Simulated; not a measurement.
# C2H7FGe: structure from calculated spectroscopic constants

These gas-phase data were calculated for one isomer of C2H7FGe at B3LYP-D3(BJ)/def2-SVP (harmonic, unscaled wavenumbers; equilibrium rotational constants with average atomic masses):

```
rotational constants            : 12.39, 2.537, 2.226 GHz
all wavenumbers above 1500 cm⁻¹ : 3110, 3102, 3092, 3049, 3024, 2131, 2124
```

Candidates:

(1) `FC[CH2][GeH3]`, a singlet
(2) `[CH3][GeH]([CH3])[F]`, a singlet
(3) `C[CH2][GeH2][F]`, a singlet

Problem. Which candidate do the data belong to?

Solution. Candidate (3). 2 modes lie between 1900 and 2250 cm⁻¹, one for each Ge–H bond, while (1) has 3, (2) has 1.

The same quantities for all candidates:

|  | rotational constants (GHz) | wavenumbers above 1500 cm⁻¹ | E above the lowest, B3LYP-D3(BJ)/def2-SVP (kcal/mol) |
| --- | --- | --- | --- |
| (1) | 10.23, 2.276, 1.999 | 3111, 3074, 3052, 3023, 2150, 2127, 2123 | 39.7 |
| (2) | 5.237, 4.729, 3.074 | 3148, 3148, 3137, 3136, 3041, 3040, 2121 | 0.0 |
| (3) | 12.39, 2.537, 2.226 | 3110, 3102, 3092, 3049, 3024, 2131, 2124 | 10.1 |

Each candidate is one conformer. Programs: an electronic-structure code.

Run times: 6 timed runs behind this (inputs of 11 atoms) took 16 s to 2.2 min of wall time each (median 76 s), on 2 threads of Arm Neoverse V2. Launch command: `dft run input.yaml --threads 2 --pin off --max-ram 4350MiB --events-out events.jsonl --progress --plain --runs-dir runs`. The hosts were shared, and the program was a development build.
